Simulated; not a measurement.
Consider the homolysis of the C–N bond: `C[N]([GeH3])C(C)(C)C` → `C[C](C)C`• + `C[N][GeH3]`•.

Gas-phase electronic energies from the program, PBE0-D4/def2-TZVP geometries. CBS: MP2 limit from def2 TZ/QZ plus the TZ coupled-cluster correction, frozen cores. Functionals use def2-TZVPP. Open shells (•) are unrestricted, without spin–orbit coupling. For Ge outer-core shells are correlated without core-valence functions, which leaves a few kJ/mol of doubt a bond. Scalar relativity is left out up to krypton.

| level | ΔE (kcal/mol) |
| --- | --- |
| B97M-V | 76.6 |
| r2SCANh-D4 | 72.6 |
| B2PLYP | 76.1 |
| LC-ωPBE | 76.4 |

(1) What does CCSD(T)/CBS give? (Estimate.)

Largest T1 diagnostic among the species: 0.014.

Results:

(1) Computed: +87.1 kcal/mol. The listed levels differ from it by -10.5, -14.5, -11.0, -10.7 kcal/mol.

At CCSD(T), def2-SVP lies −1.5 kcal/mol from the extrapolated value and def2-TZVPP −2.0 kcal/mol. The D4 term adds +8.9 kcal/mol with B3LYP and +5.0 kcal/mol with PBE0; it sums over pairs of atoms, weighted by their polarisabilities, and B3LYP, whose exchange is more repulsive, gets the larger term.

B3LYP here is the variant with VWN-RPA as its local correlation; programs differ in this.

CCSD(T)/CBS has its own doubt, a few kJ/mol and more with outer-core shells, so smaller differences from it don't rank the levels.

Wall-clock times of runs on species here (9 to 22 atoms): PBE0-D4/def2-TZVPP single point (3 runs), 3.6 to 19 s each on 4 to 5 threads, plus one NVIDIA H100 GPU for one of the runs; CCSD(T)/def2-TZVPP single point (3 runs), 70 s to 11 min each on 4 to 5 threads, plus one NVIDIA H100 GPU for one of the runs. They ran on various AMD EPYC, Arm Neoverse and Intel Xeon processors. The hosts and some GPUs were shared, and the program was a development build.
